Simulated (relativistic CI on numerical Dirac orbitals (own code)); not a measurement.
A reference radial Dirac CI calculation of Ra gave the lowest total energy -24973.65727 Ha in 37 SCF steps, from this input:

```
atom Ra  Z=88  charge=0  electrons=88
nucleus A=226  rms_radius_fm=5.7211
hamiltonian dirac-coulomb  breit=on  qed=on  c_scale=1
orbitals kli  potential=per-configuration
slater_scale 1
correlation none
mixing on
grid step=0.0125 r_max=323.6
scf mixing=0.4 start=green max_iterations=150 tolerance=2e-08 node_fill=0.05
configurations
  [Rn] 7s2
  [Rn] 7s 7p
  [Rn] 6d 7s
end
```

One setting was then changed (and the iteration limit cut to 58), and the output read:

```
SCF 1: [Rn] 7s2
 iter      energy (Ha)   residual   last orbital (Ha)
    1    -25013.320327   2.26e+00     -0.15969
    2    -25026.528438   9.21e-01     -0.12514
    3    -25025.992685   4.01e-01     -0.12263
    4    -25025.810377   8.06e-02     -0.12420
    5    -25025.663006   1.07e-02     -0.12252
    6    -25025.722160   4.48e-03     -0.12239
    7    -25025.709702   3.87e-04     -0.12213
    8    -25025.711576   2.23e-04     -0.12218
    9    -25025.710646   1.96e-05     -0.12220
   10    -25025.710710   2.83e-06     -0.12221
   11    -25025.710705   7.65e-07     -0.12221
   12    -25025.710704   1.67e-07     -0.12221
   13    -25025.710704   1.14e-07     -0.12221
   14    -25025.710704   1.47e-08     -0.12221
SCF 2: [Rn] 7s 7p
 iter      energy (Ha)   residual   last orbital (Ha)
    1    -25013.282604   2.25e+00     -0.08969
    2    -25026.479459   9.21e-01     -0.07619
    3    -25025.913925   3.98e-01     -0.07256
    4    -25025.752450   7.27e-02     -0.07151
    5    -25025.591397   1.30e-02     -0.07077
    6    -25025.659245   3.74e-03     -0.07086
    7    -25025.649905   4.00e-04     -0.07088
    8    -25025.651470   7.82e-05     -0.07089
    9    -25025.651092   1.18e-05     -0.07090
   10    -25025.651132   1.23e-06     -0.07090
   11    -25025.651129   2.31e-07     -0.07090
   12    -25025.651129   6.45e-08     -0.07090
   13    -25025.651129   5.48e-08     -0.07090
   14    -25025.651129   3.36e-08     -0.07090
   15    -25025.651129   6.63e-09     -0.07090
SCF 3: [Rn] 6d 7s
 iter      energy (Ha)   residual   last orbital (Ha)
    1    -25013.251038   2.25e+00     -0.15969
    2    -25026.439009   9.19e-01     -0.13447
    3    -25025.949080   4.05e-01     -0.14338
    4    -25025.751223   9.70e-02     -0.14845
    5    -25025.608051   9.87e-03     -0.14594
    6    -25025.660244   5.22e-03     -0.14624
    7    -25025.643366   8.21e-04     -0.14618
    8    -25025.647331   2.92e-04     -0.14620
    9    -25025.646333   1.96e-05     -0.14619
   10    -25025.646245   9.19e-07     -0.14620
   11    -25025.646245   1.02e-07     -0.14620
   12    -25025.646245   4.80e-08     -0.14620
   13    -25025.646245   2.22e-08     -0.14620
   14    -25025.646245   1.34e-08     -0.14620
orbital energies (Ha): 5p1/2 -6.2261  5p3/2 -4.8810  5d3/2 -2.1912  5d5/2 -2.0124  6s -1.0849  6p1/2 -0.6068  6p3/2 -0.4308  7s -0.1222
configuration averages (Ha): Dirac-Coulomb, Breit, QED
  7s2                         -25025.710704   31.545664   22.170740
  7s 7p                       -25025.651129   31.545644   22.170607
  7s 6d                       -25025.646245   31.545520   22.170572
levels: no., configuration, term, J, E (cm-1), weight
   1 7s2                    1S   0                0.0  1.00
   2 7s 7p                  3P*  0             8301.2  1.00
   3 7s 7p                  3P*  1             9549.6  0.98
   4 7s 6d                  3D   1            11723.8  1.00
   5 7s 6d                  3D   2            12267.9  0.99
   6 7s 7p                  3P*  2            12349.0  1.00
   7 7s 6d                  3D   3            13285.7  1.00
   8 7s 6d                  1D   2            18412.1  0.99
   9 7s 7p                  1P*  1            19267.9  0.98
lowest total energy -24971.994300 Ha
end: converged
```

Q: Which setting was changed?
A. node fill of the KLI weights
B. QED terms
C. charge
D. speed of light

A: A. The node fill of the KLI weights 50. This setting is bad on purpose; its numbers may not be properties of the ion.
